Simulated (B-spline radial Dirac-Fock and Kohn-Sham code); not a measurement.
**Form factor and incoherent scattering function of No³⁺**

System: the No³⁺ ion in the configuration [Rn] 5f12 6d1 (not the ground configuration).

Level of theory: Dirac-Fock densities; a B-spline atomic structure program. f₀ is the Fourier transform of the spherical electron density, S the Waller-Hartree incoherent function, and s = sin θ/λ.

```tsv
s (Å⁻¹)	f₀	S
0	99.000	0.000
0.08	96.753	2.324
0.09	96.186	2.867
0.11	94.896	4.045
0.13	93.426	5.300
0.16	90.954	7.233
0.19	88.255	9.142
0.23	84.468	11.573
0.28	79.680	14.415
0.33	75.056	17.094
0.4	69.107	20.646
0.48	63.180	24.423
0.58	56.981	28.717
0.7	50.943	33.394
0.84	45.296	38.332
1.01	39.857	43.666
1.22	34.549	49.443
1.47	29.421	55.081
1.77	24.329	60.174
2.12	19.727	64.807
2.56	15.948	69.758
3.08	13.441	74.757
3.7	11.450	79.416
```

f₀ starts at the number of electrons, 99, and has fallen to half at s ≈ 0.74 Å⁻¹. The sum of ⟨r²⟩ over the electrons is 49.62 bohr².

Values without a named source are computed, but for edge energies of neutral atoms, which are taken from tables.
